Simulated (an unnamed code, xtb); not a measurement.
## C3H8B: 8 structures ranked

8 gas-phase structures of C3H8B, found in a search over its isomers (lower ones may exist). Each was relaxed with GFN2-xTB; where two conformers were screened, the lower at r2SCAN-D4/def2-SVP is listed:

A. a doublet given by its coordinates
B. a doublet given by its coordinates
C. `BCC[CH2]`, a doublet
D. `[CH2]B(C)C`, a doublet
E. `[CH2]BCC`, a doublet
F. `CB[CH]C`, a doublet
G. `B[C](C)C`, a doublet
H. `B[CH]CC`, a doublet

B (Å):

```tsv
atom	x (Å)	y (Å)	z (Å)
C	-1.3970	-0.4549	-0.6320
C	-0.3716	0.4448	-1.0808
C	-0.1982	0.4952	1.7228
B	-0.0431	-0.3468	0.3842
H	-1.5091	-1.4119	-1.1165
H	-2.3021	-0.0502	-0.2076
H	0.2713	0.1494	-1.8947
H	-0.5256	1.5078	-0.9842
H	0.7210	-1.2385	0.3397
H	0.7515	0.9397	2.0246
H	-0.9243	1.3022	1.6479
H	-0.5021	-0.1389	2.5574
```

Close contacts (Å): C1–C2 1.44, C1–B4 1.70, C2–B4 1.70, C3–B4 1.59, C1–H5 1.08, C1–H6 1.08, C2–H7 1.08, C2–H8 1.08, C3–H10 1.09, C3–H11 1.09, C3–H12 1.09, B4–H9 1.18.

A (Å):

```xyz
12

C    -0.9675    0.1797    0.1998
C    -0.0267    0.5534    1.2203
C     1.1680    1.4036    0.9292
B     0.0306   -1.0781    0.6258
H     0.9217   -1.3326   -0.0927
H    -0.3829   -1.8939    1.3598
H    -2.0029    0.0483    0.4757
H    -0.8159    0.5707   -0.7954
H    -0.3669    0.5772    2.2475
H     0.9332    2.4522    1.1286
H     2.0113    1.1289    1.5611
H     1.4657    1.3127   -0.1121
```

Close contacts (Å): C1–C2 1.44, C1–B4 1.66, C2–C3 1.49, C2–B4 1.74, C1–H7 1.08, C1–H8 1.08, C2–H9 1.08, C3–H10 1.09, C3–H11 1.09, C3–H12 1.09, B4–H5 1.17, B4–H6 1.17.

Q: Estimate their order in r2SCAN-D4/def2-SVP energy at these geometries, lowest first.

A: Calculated order at r2SCAN-D4/def2-SVP: D (0.000), F (0.262), B (0.551), G (0.566), E (0.618), A (0.813), H (0.824), C (1.437) eV. Less than 1 kcal/mol parts B and G; A and H, so the order within those pairs means little.

Energies above the lowest of each column, in eV; the last columns are at B3LYP-D3(BJ)/def2-SVP geometries and were run for some of them only (a dash: not run or not comparable):

| structure | GFN2-xTB | HF/STO-3G | r2SCAN-D4/def2-SVP | B3LYP-D3(BJ)/def2-SVP | CCSD(T)/def2-SVP + ΔMP2/def2-TZVPP |
| --- | --- | --- | --- | --- | --- |
| D | 0.751 | 0.000 | 0.000 | 0.000 | 0.000 |
| F | 0.375 | 0.228 | 0.262 | 0.242 | 0.306 |
| B | 0.381 | 1.459 | 0.551 | 0.597 | – |
| G | 0.000 | 0.520 | 0.566 | 0.508 | – |
| E | 0.735 | 0.515 | 0.618 | 0.550 | – |
| A | 0.082 | 1.595 | 0.813 | – | – |
| H | 0.280 | 0.683 | 0.824 | – | – |
| C | 1.108 | 1.227 | 1.437 | – | – |

CCSD(T)/def2-SVP + ΔMP2/def2-TZVPP puts D lowest of those it was run on; GFN2-xTB picks G. Flexible structures stand in one conformer each, not always the lowest. Frequencies (B3LYP-D3(BJ)/def2-SVP) were run for D, F alone. Open shells are spin-unrestricted. ΔMP2 is the change of the MP2 energy from the smaller to the larger basis.

Over these structures GFN2-xTB departs from r2SCAN-D4/def2-SVP by 0.373 eV on average once a common shift is removed. The r2SCAN-D4/def2-SVP energy: about 2.4 s on a shared host (unnamed code).

Hardware for the timed run behind this: 2 threads of Arm Neoverse V2. The machine was shared with other jobs. The unnamed code was a development build.
